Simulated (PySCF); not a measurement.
Finite-field polarisability of Rh (rhodium, neutral)

[Kr] 4d8 5s1, high-spin 4F determinant. Calculation: PySCF 2.14, in aug-cc-pwCVDZ-PP with ECP28MDF; a scalar-relativistic core potential. Frozen: 4s2 4p6. Energy changes in a uniform field (μhartree):

```
axis  F (au)        HF       MP2      CCSD   CCSD(T)
   x  0.0015  -100.358   -52.193   -71.736   -69.125
   x   0.003  -401.636  -209.323  -287.145  -276.707
   y  0.0015  -100.358   -52.193   -71.736   -69.125
   y   0.003  -401.636  -209.323  -287.145  -276.707
   z  0.0015  -100.358   -52.193   -71.736   -69.125
   z   0.003  -401.636  -209.323  -287.145  -276.707
```

(1) Derive α along x at CCSD(T) from the two fields.

(2) And the mean polarisability at each level?

A double-zeta set is small for polarisabilities.

Answers

(1) With ΔE = −αF²/2 − γF⁴/24, α = −(16 ΔE(F) − ΔE(2F))/(6F²) = 61.43 bohr³.

(2) HF 89.19, MP2 46.35, CCSD 63.75, CCSD(T) 61.43 bohr³. Reference: 66 ± 10 bohr³ (recommended; Schwerdtfeger and Nagle, table of static dipole polarizabilities (2023 update)).
